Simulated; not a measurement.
Ionisation ladder of nobelium, from No44+ to No65+. Each ion is in the ground configuration listed by NIST, and IE = E(next ion) - E(this ion). All-electron calculation, scalar-relativistic Kohn-Sham, PBE, spin-polarised, spherical densities, finite nucleus; open shells are filled with parallel spins first (spin-orbit coupling, left out, can overturn this in heavy ions); Fermi nuclear charge, rms radius 5.9 fm (estimated from 0.836 A^(1/3) + 0.57 fm). Program: a radial shooting solver on a logarithmic mesh with Libxc functionals.

[
 {"species": "No44+", "configuration": "[Kr] 4d10 4f12", "IE, Delta-SCF (eV)": "2245.6", "<r> HOMO (bohr)": "0.276", "IE, NIST (eV)": "2110", "kind": "theory", "error (eV)": "+135.6"},
 {"species": "No45+", "configuration": "[Kr] 4d10 4f11", "IE, Delta-SCF (eV)": "2324.6", "<r> HOMO (bohr)": "0.274", "IE, NIST (eV)": "2200", "kind": "theory", "error (eV)": "+124.6"},
 {"species": "No46+", "configuration": "[Kr] 4d10 4f10", "IE, Delta-SCF (eV)": "2404.4", "<r> HOMO (bohr)": "0.272", "IE, NIST (eV)": "2290", "kind": "theory", "error (eV)": "+114.4"},
 {"species": "No47+", "configuration": "[Kr] 4d10 4f9", "IE, Delta-SCF (eV)": "2485.2", "<r> HOMO (bohr)": "0.270", "IE, NIST (eV)": "2380", "kind": "theory", "error (eV)": "+105.2"},
 {"species": "No48+", "configuration": "[Kr] 4d10 4f8", "IE, Delta-SCF (eV)": "2566.8", "<r> HOMO (bohr)": "0.268", "IE, NIST (eV)": "2470", "kind": "theory", "error (eV)": "+96.8"},
 {"species": "No49+", "configuration": "[Kr] 4d10 4f7", "IE, Delta-SCF (eV)": "2669.5", "<r> HOMO (bohr)": "0.265", "IE, NIST (eV)": "2570", "kind": "theory", "error (eV)": "+99.5"},
 {"species": "No50+", "configuration": "[Kr] 4d10 4f6", "IE, Delta-SCF (eV)": "2754.1", "<r> HOMO (bohr)": "0.263", "IE, NIST (eV)": "2680", "kind": "theory", "error (eV)": "+74.1"},
 {"species": "No51+", "configuration": "[Kr] 4d10 4f5", "IE, Delta-SCF (eV)": "2839.6", "<r> HOMO (bohr)": "0.261", "IE, NIST (eV)": "2760", "kind": "theory", "error (eV)": "+79.6"},
 {"species": "No52+", "configuration": "[Kr] 4d10 4f4", "IE, Delta-SCF (eV)": "2926.0", "<r> HOMO (bohr)": "0.259", "IE, NIST (eV)": "2860", "kind": "theory", "error (eV)": "+66.0"},
 {"species": "No53+", "configuration": "[Kr] 4d10 4f3", "IE, Delta-SCF (eV)": "3013.3", "<r> HOMO (bohr)": "0.257", "IE, NIST (eV)": "2950", "kind": "theory", "error (eV)": "+63.3"},
 {"species": "No54+", "configuration": "[Kr] 4d10 4f2", "IE, Delta-SCF (eV)": "3101.3", "<r> HOMO (bohr)": "0.255", "IE, NIST (eV)": "3050", "kind": "theory", "error (eV)": "+51.3"},
 {"species": "No55+", "configuration": "[Kr] 4d10 4f1", "IE, Delta-SCF (eV)": "3190.2", "<r> HOMO (bohr)": "0.253", "IE, NIST (eV)": "3140", "kind": "theory", "error (eV)": "+50.2"},
 {"species": "No56+", "configuration": "[Kr] 4d10", "IE, Delta-SCF (eV)": "3669.0", "<r> HOMO (bohr)": "0.274", "IE, NIST (eV)": "3627", "kind": "theory", "error (eV)": "+42.0"},
 {"species": "No57+", "configuration": "[Kr] 4d9", "IE, Delta-SCF (eV)": "3751.3", "<r> HOMO (bohr)": "0.273", "IE, NIST (eV)": "3705", "kind": "theory", "error (eV)": "+46.3"},
 {"species": "No58+", "configuration": "[Kr] 4d8", "IE, Delta-SCF (eV)": "3833.9", "<r> HOMO (bohr)": "0.271", "IE, NIST (eV)": "3790", "kind": "theory", "error (eV)": "+43.9"},
 {"species": "No59+", "configuration": "[Kr] 4d7", "IE, Delta-SCF (eV)": "3916.8", "<r> HOMO (bohr)": "0.270", "IE, NIST (eV)": "3878", "kind": "theory", "error (eV)": "+38.8"},
 {"species": "No60+", "configuration": "[Kr] 4d6", "IE, Delta-SCF (eV)": "3999.7", "<r> HOMO (bohr)": "0.269", "IE, NIST (eV)": "3962", "kind": "theory", "error (eV)": "+37.7"},
 {"species": "No61+", "configuration": "[Kr] 4d5", "IE, Delta-SCF (eV)": "4104.9", "<r> HOMO (bohr)": "0.267", "IE, NIST (eV)": "4045", "kind": "theory", "error (eV)": "+59.9"},
 {"species": "No62+", "configuration": "[Kr] 4d4", "IE, Delta-SCF (eV)": "4190.4", "<r> HOMO (bohr)": "0.266", "IE, NIST (eV)": "4234", "kind": "theory", "error (eV)": "-43.6"},
 {"species": "No63+", "configuration": "[Kr] 4d3", "IE, Delta-SCF (eV)": "4276.2", "<r> HOMO (bohr)": "0.265", "IE, NIST (eV)": "4320", "kind": "theory", "error (eV)": "-43.8"},
 {"species": "No64+", "configuration": "[Kr] 4d2", "IE, Delta-SCF (eV)": "4362.3", "<r> HOMO (bohr)": "0.263", "IE, NIST (eV)": "4413", "kind": "theory", "error (eV)": "-50.7"},
 {"species": "No65+", "configuration": "[Kr] 4d1", "IE, Delta-SCF (eV)": "4448.4", "<r> HOMO (bohr)": "0.262", "IE, NIST (eV)": "4500", "kind": "theory", "error (eV)": "-51.6"}
]

Reference values: NIST Atomic Spectra Database (exp. = measured, semi-emp. = semi-empirical, theory = theoretical value adopted there). The ionisation energy per charge of the ion left behind rises most, in proportion, at No56+ ([Kr] 4d10), from 56.968 to 64.368 eV. Open shells are spherical and high-spin; term and fine-structure splittings are not resolved. Spin-orbit splitting is averaged out at the scalar-relativistic level.

Time and hardware: 23 timed runs behind this took 0.18 to 0.23 s of wall time each (median 0.21 s), on one thread (processor not recorded).
